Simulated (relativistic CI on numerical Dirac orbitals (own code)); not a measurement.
**Line list: Electric-dipole lines, Mt LXXIV**

Computed by Dirac-Coulomb-Breit CI, KLI orbitals optimised for each configuration, model QED (radiative potential, 1s self-energy scaled to tabulated hydrogen-like ionisation energies), unscaled Slater integrals (own radial code, finite nucleus).

Configuration list (outside the closed core [Ar] 3d10): 4s²4p⁶, 4s²4p⁵4d, 4s²4p⁵4f, 4s4p⁶4d, 4s4p⁶4f, 4s²4p⁵5s, 4p⁶4d², 4p⁵4d³, 4p⁵4d²4f, 4p⁵4d²5s, 4p⁶4f², 4p⁵4d4f², 4p⁵4f³, 4p⁵4f²5s. Double excitations out of closed p, d and f shells are left out; levels of such configurations are missing from the list, as are those of other unlisted configurations, and high levels can miss mixing partners.

| λ vac (nm) | Lower | Upper | A (s⁻¹) | gf | Branching (%) |
| --- | --- | --- | --- | --- | --- |
| 0.67555 | 4s²4p⁶ ¹S0 [1] | 4s²4p⁵5s ¹P°1 [33] | 4.65e+13 | 9.54e-01 | 99.9 |
| 1.1156 | 4s²4p⁶ ¹S0 [1] | 4s²4p⁵4d ³D°1 [19] | 3.67e+13 | 2.06e+00 | 100.0 |
| 1.1989 | 4s²4p⁵4d ¹D°2 [7] | 4s4p⁶4d ¹D2 [25] | 1.56e+13 | 1.68e+00 | 40.1 |
| 1.2076 | 4s²4p⁵4d ³F°3 [4] | 4s4p⁶4d ³D2 [23] | 2.70e+13 | 2.95e+00 | 68.1 |
| 1.2078 | 4s²4p⁵4f ¹F3 [15] | 4s4p⁶4f ¹F°3 [35] | 1.42e+13 | 2.18e+00 | 36.0 |
| 1.2094 | 4s²4p⁵4f ³G4 [11] | 4s4p⁶4f ³F°3 [31] | 2.54e+13 | 3.90e+00 | 62.1 |
| 1.2094 | 4s²4p⁵4f ³G5 [14] | 4s4p⁶4f ³F°4 [34] | 2.46e+13 | 4.86e+00 | 61.4 |
| 1.2095 | 4s²4p⁵4d ³D°3 [8] | 4s4p⁶4d ¹D2 [25] | 1.21e+13 | 1.32e+00 | 31.0 |
| 1.2105 | 4s²4p⁵4d ³F°4 [6] | 4s4p⁶4d ³D3 [24] | 2.42e+13 | 3.72e+00 | 62.9 |
| 1.2108 | 4s²4p⁵4d ³D°2 [5] | 4s4p⁶4d ³D2 [23] | 1.01e+13 | 1.11e+00 | 25.4 |
| 1.2127 | 4s²4p⁵4d ³P°1 [3] | 4s4p⁶4d ³D1 [22] | 1.70e+13 | 1.13e+00 | 41.6 |
| 1.2185 | 4s²4p⁵4d ³D°2 [5] | 4s4p⁶4d ³D1 [22] | 1.61e+13 | 1.08e+00 | 39.5 |
| 1.2236 | 4s²4p⁵4f ³F4 [16] | 4s4p⁶4f ³F°4 [34] | 1.08e+13 | 2.19e+00 | 27.0 |
| 1.2267 | 4s²4p⁵4d ³D°3 [8] | 4s4p⁶4d ³D3 [24] | 1.06e+13 | 1.68e+00 | 27.6 |
| 2.5511 | 4s²4p⁵4d ³D°2 [5] | 4s²4p⁵4f ³F3 [13] | 1.55e+12 | 1.06e+00 | 77.0 |
| 2.5685 | 4s²4p⁵4d ³F°3 [4] | 4s²4p⁵4f ³G4 [11] | 1.88e+12 | 1.67e+00 | 97.4 |
| 2.6113 | 4s²4p⁶ ¹S0 [1] | 4s²4p⁵4d ¹P°1 [9] | 5.15e+12 | 1.58e+00 | 100.0 |
| 2.6369 | 4p⁶4d² ¹G4 [42] | 4p⁵4d³ ¹G°4 [104] | 5.11e+12 | 4.79e+00 | n/a |
| 3.2062 | 4s²4p⁵4d ³F°4 [6] | 4s²4p⁵4f ³G5 [14] | 1.05e+12 | 1.78e+00 | 100.0 |
| 3.2201 | 4s²4p⁵4d ³D°3 [8] | 4s²4p⁵4f ³F4 [16] | 9.46e+11 | 1.32e+00 | 87.7 |

Terms are leading LS components. Brackets give the number of a level in order of energy, since labels repeat. The list gives strong lines, with weight on those to low levels, without lines whose two gauges differ by over a factor of 2.5, among the lowest 200 of 1737 levels, so that lines to higher ones, which can be the strongest, are missing. Levels whose partners in the same complex of configurations lie outside the list can be far off, and so can their lines. Rates are taken at the computed energies, electric ones in the length gauge.

At this charge energies of transitions that change n are usually good to better than 1 %, and those within a shell (Δn = 0) to a few per cent.

LS names give the leading component of a level, which can be under half, so a name can repeat, a term be missing and a line seem to break the LS rules.

Timing: the run behind this took 1.9 s of wall time on one thread of Arm Neoverse N1. The host was shared, so the time is rough.
